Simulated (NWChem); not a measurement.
```csv
,SMILES,formula,geometry optimised at
A,[NH2][Mg][I],MgNH2I,PBE0/def2-SVP
B,[Cl][Mg][NH2],MgNH2Cl,PBE0/def2-SVP
C,B(N)(O)C,CH6BNO,PBE0/def2-SVP
D,C[O][Sn][Br],"CH3BrOSn, singlet",PBE0/def2-SVP
```

Problem. Rank by vertical ionisation energy (ΔSCF), lowest first, as NWChem gives it at PBE/def2-SVP; def2 core potentials past Kr. Flexible species stand in one conformer each, which need not be the lowest.

Solution. A (8.38 eV), B (8.87 eV), D (9.26 eV), C (9.62 eV)
